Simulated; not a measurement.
Ne IV, configuration [He] 2s2 2p3.

All-electron calculation, non-relativistic Kohn-Sham, BLYP, spin-unpolarised, spherical densities, point nucleus. Program: a radial shooting solver on a logarithmic mesh with Libxc functionals.

Energy parts (eV):
total: -3376.226
kinetic: 3370.627
electron-nucleus: -7642.062
Hartree: 1178.826
exchange-correlation: -283.618

Orbitals (lengths in bohr, moments of r in powers of bohr; r(90%) holds 90 % of the orbital's charge):
orbital  occ.  eigenvalue (eV)  r(90%)
1s          2        -914.3808   0.283
2s          2        -103.0489    1.25
2p          3         -80.6177    1.26
3s          0         -28.9586    3.42

The highest occupied level is 2p at -80.618 eV. The electron density at the nucleus is 631.8 e/bohr^3. The density falls to 0.001 e/bohr^3 at r = 2.19 bohr. Virial ratio -V/T = 2.00166. For comparison, the ionisation energy in NIST's Atomic Spectra Database is 97.190 eV (semi-empirical). In exact Kohn-Sham theory the highest level is minus the ionisation energy, but local and semilocal functionals leave it too shallow, through self-interaction and a potential that decays too fast; potentials with the right tail come closer.

Beside tabulated values, note that spin-unpolarised runs miss the spin-polarisation part of the exchange energy of open shells.

Timing: the calculation behind this needed 0.06 s of wall time on one thread (processor not recorded).
